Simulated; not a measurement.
Relaxation path of C2H8F2Si2 (intended: SMILES CC[SiH2][SiH](F)F) (torsions set: C1-C2-Si3-Si4 = 60 deg, C2-Si3-Si4-F5 = 0 deg, H7-C1-C2-Si3 = -120 deg). Method: PBE0/def2-TZVP, restricted as run.

SMILES: CC[SiH2][SiH](F)F
```xyz
14

C     -1.5045     0.5257    -0.7995
C     -0.0734     1.0425    -0.8543
Si     0.8721     0.5555     0.6873
Si     0.9137    -1.6703     0.8520
F      0.0842    -2.3438    -0.4524
F      0.1756    -2.1411     2.2930
H     -1.7018    -0.1577    -1.6530
H     -1.6844    -0.0140     0.1548
H     -2.2095     1.3812    -0.8607
H      0.4425     0.6185    -1.7414
H     -0.0797     2.1497    -0.9374
H      2.2483     1.0660     0.6022
H      0.2078     1.1213     1.8707
H      2.3091    -2.1336     0.8387
```
Charge 0, spin multiplicity 1.

Energy above the end point at the optimiser's evaluations (trial steps that it rejected included):

(evaluation, kcal/mol): (1, 14.39); (2, 5.67); (4, 3.31); (5, 3.22); (7, 2.91); (8, 2.30); (10, 1.43); (11, 0.76); (13, 0.72); (14, 0.42); (16, 0.33); (17, 0.29); (19, 0.17); (20, 0.12); (22, 0.04); (23, 0.03); (25, 0.00); (26, 0.00); (28, 0.00); (29, 0.00)

Distances along the way (Å):

| evaluation | Si3–Si4 | Si4–F5 | Si4–F6 |
|---|---|---|---|
| 1 | 2.23 | 1.69 | 1.69 |
| 6 | 2.35 | 1.60 | 1.60 |
| 12 | 2.35 | 1.60 | 1.59 |
| 17 | 2.35 | 1.60 | 1.60 |
| 23 | 2.35 | 1.60 | 1.60 |
| 29 | 2.35 | 1.60 | 1.60 |

Outcome: the intended bonds are there; minimum (C1).
